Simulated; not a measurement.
Reactions of C₄H₇Cl (`CC(C)=CCl`).

Computed with an electronic-structure code on PBE0-D4/def2-TZVP structures; ΔE is electronic, products minus reactants. CBS: MP2 limit from def2 TZ/QZ plus the TZ coupled-cluster correction, frozen cores. This one scheme is used for every species, atoms too. Double bonds are as drawn, so ΔE can hold a change between cis and trans. DFT in def2-TZVPP. No spin–orbit coupling; open shells (•) take unrestricted orbitals. Spin–orbit coupling would lower the free atoms: a little for C, Cl. Bonds to Br are less sure, by a few kJ/mol each and by 10 to 20 or more in all where they break to atoms, as the def2 sets lack core-valence functions. Scalar relativity is left out up to krypton. One conformer a species, not always the lowest.

```csv
reaction,CCSD(T)/CBS(def2) (eV)
`CC(C)=CCl` → 4 C• + Cl• + 7 H•,49.32
`CC(C)=CCl` → `C=C(Cl)CC`,0.06
`CC(C)=CCl` → `C=CC(C)Cl`,0.09
`CC(C)=CCl` + H₂O → `C/C(O)=C/Cl` + CH₄,?
`CC(C)=CCl` → `C=CCCCl`,0.18
`CC(C)=CCl` + HBr → `CC(C)=CBr` + HCl,-0.07
`CC(C)=CCl` + HCl → `C/C(Cl)=C\Cl` + CH₄,0.23
`CC(C)=CCl` + H₂ → `C=C(C)C` + HCl,?
```

(1) Fill in the missing values. (Best estimate.)

Largest T1 diagnostic: 0.012, for `C/C(O)=C/Cl`.

Results:

(1) The calculation gave: `CC(C)=CCl` + H₂O → `C/C(O)=C/Cl` + CH₄: +0.14 eV; `CC(C)=CCl` + H₂ → `C=C(C)C` + HCl: -0.77 eV.

Wall-clock times of runs on species here (2 to 12 atoms): PBE0-D4/def2-TZVPP single point (13 runs), 0.05 to 7.5 s each; PBE0-D4/def2-TZVP vibrational analysis (11 runs), 0.15 s to 7.5 min each. They ran on 2 to 4 threads of various AMD EPYC, Arm Neoverse and Intel Xeon processors (where recorded). Some hosts were shared, so the times are rough. The program was a development build.
